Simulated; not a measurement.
Values are calculated unless marked as measured or tabulated.
V10+, 13 electrons, occupied as [Ne] 3s2 3p1.

Level of theory: scalar-relativistic Kohn-Sham, PBEsol, spin-polarised, spherical densities, finite nucleus; open shells are filled with parallel spins first; Fermi nuclear charge, rms radius 3.6002 fm (a radial shooting solver on a logarithmic mesh with Libxc functionals).

Energy parts (Ry):
| part | energy |
|---|---|
| total | -1818.96449 |
| kinetic | 1836.93918 |
| electron-nucleus | -4088.65386 |
| Hartree | 506.97930 |
| exchange-correlation | -74.22911 |

Orbitals (lengths in bohr, moments of r in powers of bohr; r(max) is where P^2 peaks):
| orbital | occ. | eigenvalue (Ry) | <r> | r(max) | <1/r> | <r^2> |
|---|---|---|---|---|---|---|
| 1s up | 1 | -412.4376 | 0.06647 | 0.04353 | 22.83 | 0.005942 |
| 1s down | 1 | -412.3924 | 0.06647 | 0.04352 | 22.83 | 0.005941 |
| 2s up | 1 | -61.95235 | 0.3060 | 0.2548 | 4.834 | 0.1105 |
| 2s down | 1 | -61.90959 | 0.3058 | 0.2548 | 4.835 | 0.1103 |
| 2p up | 3 | -54.80952 | 0.2712 | 0.2069 | 4.739 | 0.09035 |
| 2p down | 3 | -54.75251 | 0.2711 | 0.2070 | 4.739 | 0.09024 |
| 3s up | 1 | -19.88925 | 0.8239 | 0.7595 | 1.736 | 0.7710 |
| 3s down | 1 | -19.63772 | 0.8254 | 0.7593 | 1.733 | 0.7745 |
| 3p up | 1 | -17.81473 | 0.8289 | 0.7569 | 1.660 | 0.7902 |
| 3p down | 0 | -17.56850 | 0.8308 | 0.7567 | 1.658 | 0.7947 |

The highest occupied level is 3p up at -242.38 eV. Spin moment in Bohr magnetons: 1. For comparison, the ionisation energy in NIST's Atomic Spectra Database is 254.8 eV (semi-empirical). In exact Kohn-Sham theory the highest level is minus the ionisation energy, but local and semilocal functionals leave it too shallow, through self-interaction and a potential that decays too fast; potentials with the right tail come closer. The density falls to 0.001 e/bohr^3 at r = 1.88 bohr. Summed over all electrons, <r^2> = 3.110 bohr^2, which gives a Langevin (diamagnetic) susceptibility term of -2.46 x 10^-6 cm^3/mol. The electron density at the nucleus is 9977 e/bohr^3 (large components only).

Timing: the run behind this took 0.07 s on one thread (processor not recorded).
